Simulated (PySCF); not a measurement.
## Adiabatic ionisation energy: calculation against experiment

Computed at ωB97X-D3(BJ)/ma-def2-TZVP // PBE0-D3(BJ)/def2-SVP with PySCF (density fitting, grid level 2). The prefix ma- adds one diffuse s and one diffuse p function on all atoms but H. Zero-point energies come from unscaled PBE0-D3(BJ)/def2-SVP harmonic frequencies.

| molecule | computed / eV | measured / eV | difference |
| --- | --- | --- | --- |
| 2-fluorophenol, `Oc1ccccc1F` (C6H5FO) | 8.47 | 8.67 | -0.20 |
| allene, `C=C=C` (C3H4) | 9.51 | 9.69 | -0.18 |
| methylenimine, `C=N` (CH3N) | 9.88 | 9.93 | -0.05 |
| 2,3-dihydrothiophene 1,1-dioxide, `O=S1(=O)C=CCC1` (C4H6O2S) | 10.01 | 10.00 | 0.01 |
| tetrafluoroethene, `FC(F)=C(F)F` (C2F4) | 9.85 | 10.14 | -0.29 |
| propyne, `C#CC` (C3H4) | 10.12 | 10.36 | -0.24 |
| boron tribromide, `BrB(Br)Br` (BBr3) | 10.79 | 10.51 | 0.28 |
| carbon monoxide, `[C-]#[O+]` (CO) | 14.29 | 14.01 | 0.28 |

Measured values: NIST Chemistry WebBook, evaluated or the median of agreeing entries. Mean signed difference -0.05 eV, mean absolute 0.19 eV, over these rows.

Notes. 2,3-dihydrothiophene 1,1-dioxide: O1 and O3 are equivalent in the parent, but the relaxed radical cation is symmetry-broken, which is often an artefact of the method; its spin populations, distances and adiabatic value belong to that structure.

Problem. What do calculation and experiment give for methyl vinyl ketone, `C=CC(C)=O` (C4H6O)?

Solution. Computed 9.51 eV, measured 9.65 eV.

Cost: 9 timed runs behind this (inputs of 2 to 13 atoms) took 15 s to 31 min of wall time each (median 5.6 min), on one thread of various AMD EPYC, Arm Neoverse and Intel Xeon processors. The hosts were shared, so the times are rough.
